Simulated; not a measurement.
Valence configurations of Rg I (all share [Rn]). Calculated with a radial shooting solver on a logarithmic mesh with Libxc functionals: Dirac Kohn-Sham, LDA (Slater exchange, Perdew-Wang correlation), spin-unpolarised, spherical densities, point nucleus; open shells are shared between the two j in proportion to 2j + 1. Energies are relative to 5f14 6d10 7s1; eigenvalues in eV.

\begin{tabular}{lrrrrrr}
valence & E (eV) & e(5f5/2) & e(5f7/2) & e(6d3/2) & e(6d5/2) & e(7p1/2) \\ \hline
5f14 6d10 7s1 & 0.000 & -65.539 & -59.709 & -8.399 & -5.656 & - \\
5f14 6d9.5 7s1 7p0.5 & 2.926 & -67.553 & -61.722 & -10.052 & -7.215 & -3.518 \\
5f14 6d10 7s0.5 7p0.5 & 3.824 & -66.768 & -60.938 & -9.562 & -6.781 & -3.390 \\
5f14 6d9 7s1 7p1 & 6.298 & -69.509 & -63.676 & -11.613 & -8.682 & -4.319 \\
5f14 6d10 7p1 & 7.806 & -67.878 & -62.048 & -10.598 & -7.780 & -4.052 \\
5f14 6d8 7s1 7p2 & 14.420 & -73.369 & -67.532 & -14.598 & -11.483 & -5.762 \\
5f13 6d10 7s2 & 56.925 & -73.421 & -67.440 & -10.389 & -7.284 & - \\
5f13 6d10 7s1 7p1 & 65.291 & -75.884 & -69.903 & -12.700 & -9.523 & -4.371 \\
5f12 6d10 7s1 7p2 & 139.75 & -86.426 & -80.292 & -17.029 & -13.423 & -5.958 \\
5f12 6d10 7p3 & 149.97 & -88.420 & -82.285 & -18.825 & -15.157 & -7.011 \\
\end{tabular}

A standard periodic table (an extrapolation for this element) lists [Rn] 5f14 6d10 7s1 as the ground configuration; this level of theory agrees among the configurations tried. The energies are those of spherical spin-averaged densities, not of single terms.

Run times: 10 timed runs behind this took 0.3 to 0.33 s of wall time each (median 0.32 s), on one thread (processor not recorded).
